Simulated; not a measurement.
A structure relaxed at r2SCAN-D4/def2-SVP, charge 0, singlet:

```xyz
10

C     0.1307   -0.6867    1.0270
C     0.2137   -1.4014    2.2819
Cu   -0.0775    0.8272   -1.5138
N     0.0580   -0.1029    0.0185
N    -0.1577    1.6954   -3.0933
H     0.8573   -2.2900    2.1832
H    -0.7885   -1.7281    2.6005
H     0.6334   -0.7497    3.0643
H    -1.0975    1.7941   -3.4836
H     0.2281    2.6421   -3.0848
```

(1) Give its formula, name or SMILES and point group.

(2) Summarise the bond lengths by kind (pairs closer than 1.2 times the sum of covalent radii, bridged metal pairs left out).

Results:

(1) Cu(NCMe)(NH2) (C₂H₅CuN₂). Point group Cs (tolerance 0.1 Å).

(2) 2 × Cu–N 1.80 Å; 1 × C–C 1.45 Å; 1 × C–N 1.17 Å; 3 × C–H 1.10 Å; 2 × H–N 1.02 Å. The metal has 2 neighbours: N 1.80 Å, N 1.80 Å.

Time and hardware: the r2SCAN-D4/def2-SVP relaxation behind this (10 atoms in its input) took 30 s of wall time on 2 threads of Arm Neoverse V1. The host was shared with other jobs. The program was a development build.
